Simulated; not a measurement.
Starting geometry of a relaxation: C2H6Ge2, drawn as [GeH3][Ge@SP3]1=[CH][CH2]1.

```xyz
10

Ge     2.1907     0.0596    -0.0431
C     -1.8456    -0.1178    -0.8484
C     -1.9748    -0.0427     0.6324
Ge    -0.0929    -0.0273    -0.2477
H      2.8687    -1.3149    -0.1980
H      2.7899     1.0476    -1.0825
H      2.5727     0.6396     1.3448
H     -2.2940    -0.1864    -1.8474
H     -2.0842     0.9364     1.1119
H     -2.1304    -0.9941     1.1779
```
Charge 0, spin multiplicity 1.

Level of theory: B3LYP (VWN5)-D3(BJ)/def2-TZVP, restricted as run.

After 34 energy evaluations the energy has fallen by 61.7 kcal/mol and it rearranges. Against the intended bonding: No longer counted as bonds: C3–Ge4 (2.08 → 2.86 Å). The end point (C1): minimum.

Final geometry:
```xyz
10

Ge     2.1852    -0.1403    -0.2869
C     -1.1246     0.1218     0.0525
C     -2.4128    -0.0126     0.3916
Ge     0.1251    -1.3273     0.5684
H      3.3871    -1.0679    -0.5742
H      1.9432     0.7089    -1.5595
H      2.6567     0.8511     0.8097
H     -0.8256     1.0190    -0.4843
H     -3.1647     0.7370     0.1574
H     -2.7695    -0.8897     0.9251
```

Another start of this set ends 3.64 kcal/mol lower at this level (bonds 1 C–C, 2 C–Ge, 3 C–H, 1 Ge–Ge, 3 Ge–H; C1). Bonds are judged by distance (1.2 times the sum of covalent radii, 1.32 for bridging hydrogen, 1.5 where pieces are held stiffly; atoms across a flat four-ring of two O, N, S or halogen bridges, and doubly bridged s-block atoms, are not joined).
